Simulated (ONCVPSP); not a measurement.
# Logarithmic derivatives: tin, ONCV

```
Element                 : tin (Sn)
Generator               : ONCVPSP 4.0.1
Type                    : optimised norm-conserving Vanderbilt (ONCV)
Functional              : PBE
Relativity              : scalar-relativistic
Frozen core             : [Ar] 3d10
Valence charge          : 22
Reference configuration : 4s2 4p6 4d10 5s2 5p2
Partial waves           : 4s+5s: rc 1.35 bohr, ncon 4, nbas 8, qcut 9.1 1/bohr, 2 projectors; 4p+5p: rc 1.60 bohr, ncon 4, nbas 8, qcut 10.1 1/bohr, 2 projectors; 4d: rc 1.65 bohr, ncon 4, nbas 8, qcut 7.6 1/bohr, 2 projectors, debl 3.1 Ha
Local potential         : polynomial inside 0.95 bohr (lpopt 4, dvloc0 6 Ha)
Core correction         : none
```

The phase is arctan(r·R′/R) of the radial function R(r), unwrapped; energies in Ha, scanned from -6 to 5 Ha. A pole is an energy at which the radial function vanishes at the test radius. The pseudo phase is shifted by a multiple of π to meet the all-electron one at the reference energy, and phase errors are pseudo minus all-electron; the curves can meet again beyond the range given. Levels narrower than the energy grid can be missing from the lists of poles.

```json
{"channel": "s", "radius (bohr)": "1.37", "reference energy (Ha)": "-0.39", "poles, all-electron": "-4.33", "poles, pseudo": "-4.33", "unbroken range about the reference energy with phases within 0.05 rad": "the whole range", "phase error 1 Ha above the reference energy (rad)": "-0.000"}
{"channel": "p", "radius (bohr)": "1.63", "reference energy (Ha)": "-0.14", "poles, all-electron": "-3.04", "poles, pseudo": "-3.04", "unbroken range about the reference energy with phases within 0.05 rad": "the whole range", "phase error 1 Ha above the reference energy (rad)": "+0.000"}
{"channel": "d", "radius (bohr)": "1.68", "reference energy (Ha)": "-0.95", "poles, all-electron": "-0.42", "poles, pseudo": "-0.42", "unbroken range about the reference energy with phases within 0.05 rad": "the whole range", "phase error 1 Ha above the reference energy (rad)": "-0.000"}
```

Phases in the p channel:

```csv
E (Ha),all-electron,pseudo
-5.96,1.301,1.301
-5.40,1.267,1.267
-4.84,1.210,1.210
-4.28,1.079,1.079
-3.72,0.271,0.272
-3.16,-1.493,-1.493
-2.60,-1.716,-1.716
-2.04,-1.817,-1.817
-1.48,-1.907,-1.907
-0.92,-2.018,-2.018
-0.36,-2.193,-2.193
0.20,-2.522,-2.522
0.76,-3.149,-3.149
1.32,-3.820,-3.820
1.88,-4.188,-4.188
2.44,-4.375,-4.374
3.00,-4.482,-4.482
3.56,-4.553,-4.553
4.12,-4.603,-4.603
4.68,-4.642,-4.642
```

Cost: the ONCVPSP run behind this needed 3.8 s of wall time on one thread (processor not recorded).
